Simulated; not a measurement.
The numbers below are computed, except where a source is named.
All-electron atom: Cu6+ in [Ar] 3d5.

Code: a radial shooting solver on a logarithmic mesh with Libxc functionals. Model: scalar-relativistic Kohn-Sham, PBE, spin-unpolarised, spherical densities, point nucleus.

Energy parts (Ry):
part                       energy
total                 -3286.20710
kinetic                3335.97701
electron-nucleus      -7696.59259
Hartree                1201.35118
exchange-correlation   -126.94270

Orbitals (lengths in bohr, moments of r in powers of bohr):
orbital,occ.,eigenvalue (Ry),<r^4>
1s,2,-660.0295,0.00003440
2s,2,-87.79942,0.007384
2p,6,-77.08963,0.005509
3s,2,-17.37705,0.4492
3p,6,-14.16164,0.5438
3d,5,-8.96132,0.8252
4s,0,-5.81365,14.07
4p,0,-4.92844,19.73

The highest occupied level is 3d at -121.93 eV. The density falls to 0.001 e/bohr^3 at r = 2.13 bohr. Summed over all electrons, <r^2> = 8.185 bohr^2, which gives a Langevin (diamagnetic) susceptibility term of -6.48 x 10^-6 cm^3/mol.

The run behind this took 0.09 s on one thread (processor not recorded).
